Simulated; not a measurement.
CH$_{6}$AlAsCl$_{2}$, SMILES `[CH3][Al-]([Cl])([Cl])[AsH3+]`, relaxed with RKS PBE-D4/def2-SVP from a rough embedded geometry. The force threshold is 0.03 eV/Å; the program also tests the step.

Charge 0, multiplicity 1.

Start:

```xyz
11

C    -0.627    1.426   -0.930
Al    0.556    0.544    0.369
Cl    2.612    0.826   -0.312
Cl    0.375    1.395    2.361
As    0.048   -1.842    0.505
H    -0.583    0.947   -1.912
H    -1.715    1.262   -0.567
H    -0.438    2.464   -0.966
H    -1.172   -2.162   -0.510
H     1.297   -2.660    0.022
H    -0.354   -2.199    1.941
```

(1) How much energy does the relaxation release, and in how many steps? (An estimate is asked.)

(2) Which bonds change most? (An estimate is asked.)

(3) Give the relaxed structure. (An estimate is asked.)

Answers

(1) The program gave: 84.97 kJ/mol, in 6 steps.

(2) The calculation gave: Al2–As5 from 2.443 to 2.680 Å; As5–H9 from 1.619 to 1.527 Å; C1–H8 from 1.056 to 1.111 Å; C1–H7 from 1.158 to 1.110 Å.

(3) Computed: 
```xyz
11

C    -0.692    1.504   -0.946
Al    0.635    0.871    0.339
Cl    2.675    0.643   -0.275
Cl    0.364    1.276    2.426
As    0.082   -1.748    0.481
H    -0.579    1.013   -1.935
H    -1.729    1.338   -0.588
H    -0.571    2.596   -1.105
H    -1.038   -2.385   -0.341
H     1.166   -2.757    0.122
H    -0.312   -2.352    1.823
```
